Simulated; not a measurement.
C₄H₁₆CuN₄, charge +2, doublet (typed; the unrestricted solution is spin-contaminated), geometry from GFN2-xTB (such geometries of metal compounds can be far from the true shape); HF/STO-3G run with an electronic-structure code.

Input for the program:
Input:
```yaml
crystal:
  periodic: [false, false, false]
  atoms:
    - {symbol: Cu, position_ang: [0.00000000, -0.00000000, -0.00000000]}
    - {symbol: C, position_ang: [0.50924227, 2.82251707, 0.31848481]}
    - {symbol: C, position_ang: [1.75678233, 2.26313967, -0.34536581]}
    - {symbol: N, position_ang: [1.88318899, 0.85075420, 0.06750223]}
    - {symbol: N, position_ang: [-0.62703332, 1.96844581, -0.08240354]}
    - {symbol: H, position_ang: [0.35017150, 3.86557784, 0.02853921]}
    - {symbol: H, position_ang: [0.60718824, 2.78206317, 1.40574021]}
    - {symbol: H, position_ang: [2.63982099, 2.84488570, -0.06400837]}
    - {symbol: H, position_ang: [1.65693386, 2.29932378, -1.43259865]}
    - {symbol: H, position_ang: [2.19234726, 0.81236032, 1.04071425]}
    - {symbol: H, position_ang: [2.60239690, 0.39202038, -0.49142067]}
    - {symbol: H, position_ang: [-0.86614233, 2.16405180, -1.05644653]}
    - {symbol: H, position_ang: [-1.44685370, 2.20137426, 0.47771289]}
    - {symbol: C, position_ang: [-1.75573471, -2.26714323, -0.32375933]}
    - {symbol: C, position_ang: [-0.51028989, -2.81851352, 0.35064033]}
    - {symbol: N, position_ang: [0.62725138, -1.96927918, -0.05687932]}
    - {symbol: N, position_ang: [-1.88340706, -0.84992084, 0.07178062]}
    - {symbol: H, position_ang: [-2.63966092, -2.84549740, -0.03822717]}
    - {symbol: H, position_ang: [-1.65248308, -2.31633277, -1.41016337]}
    - {symbol: H, position_ang: [-0.35033156, -3.86496613, 0.07369633]}
    - {symbol: H, position_ang: [-0.61163902, -2.76505418, 1.43702180]}
    - {symbol: H, position_ang: [0.86940547, -2.17652214, -1.02775847]}
    - {symbol: H, position_ang: [1.44530955, -2.19547320, 0.50854851]}
    - {symbol: H, position_ang: [-2.19561041, -0.79988998, 1.04349074]}
    - {symbol: H, position_ang: [-2.60085275, -0.39792144, -0.49484073]}
basis:
  gaussian:
    orbitals: STO-3G
hamiltonian:
  xc: hf
total_charge: 2
magnetization: {spin_polarized: true, initial_magnetization: 1}
```

Q: Predict the main parts of the log of this run.

A: 
```
Functional definition: HF
977 factors; integrals over basis functions are off by at most 2.5e-4 eV
mean field evaluation 1: about -54253.7631 eV, gradient 2.3e1 eV
mean field evaluation 2: about -54254.4279 eV, gradient 2.3e1 eV
mean field evaluation 4: about -54258.6511 eV, gradient 5.9e0 eV
mean field evaluation 8: about -54257.6230 eV, gradient 1.3e0 eV
mean field evaluation 16: about -54263.9167 eV, gradient 2.7e-5 eV
mean field evaluation 32: about -54264.1944 eV, gradient 4.5e-4 eV
mean field evaluation 64: about -54261.6503 eV, gradient 3.7e-4 eV
mean field evaluation 96: about -54264.0444 eV, gradient 6.0e-1 eV
mean field evaluation 128: about -54263.8349 eV, gradient 4.6e-1 eV
mean field evaluation 160: about -54256.4353 eV, gradient 2.5e1 eV
mean field evaluation 192: about -54262.1489 eV, gradient 7.2e-1 eV
mean field evaluation 224: about -54254.6052 eV, gradient 2.3e1 eV
mean field evaluation 256: about -54262.1253 eV, gradient 7.3e-1 eV
mean field evaluation 288: about -54261.8469 eV, gradient 7.5e-1 eV
mean field evaluation 320: about -54264.1764 eV, gradient 2.3e-1 eV
mean field evaluation 352: about -54258.2499 eV, gradient 3.9e0 eV
mean field evaluation 384: about -54259.0703 eV, gradient 1.1e1 eV
mean field evaluation 416: about -54258.2726 eV, gradient 1.9e1 eV
mean field evaluation 448: about -54257.0894 eV, gradient 1.6e1 eV
mean field evaluation 480: about -54263.8344 eV, gradient 7.0e-2 eV
mean field -54264.19444344 eV, -1994.1723642043 hartree, gradient 8.6e-6 eV, S^2 1.783580; 14 other end points of the search recorded, 0 dependent functions left out
reference -54264.19444344 eV, -1994.1723642043 hartree; 48, 47 occupied and 26, 27 virtual orbitals, 977 factors
Total energy: -54264.19444344 eV, -1994.1723642043 hartree
```
